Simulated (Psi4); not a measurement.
Input for Psi4:
```
memory 2 GB

molecule {
0 2
C     0.04765939    0.08243276   -0.05118241
O     0.27214038    1.15850639   -0.57845970
O    -1.15674511   -0.20174152    0.49367599
H    -1.74941322    0.55735887    0.38773571
C     0.98018779   -0.98897084    0.06432854
H     0.69019151   -1.90286014    0.54732555
H     1.96897649   -0.86938916   -0.33566831
}

set {
  basis sto-3g
  reference uks
}

energy('pbe0')
print_variables()
```

Task: What does this run give for the dipole moment, number of basis functions, nuclear repulsion energy, <S^2>, total energy?

Result: 
```yaml
dipole_moment: 0.85 D
number_of_basis_functions: 23
nuclear_repulsion_energy: 113.9632 Eh
"<S^2>": 0.776
total_energy: -225.115846 Ha
```

These values belong to the state on which the SCF converged, which isn't shown to be the lowest.
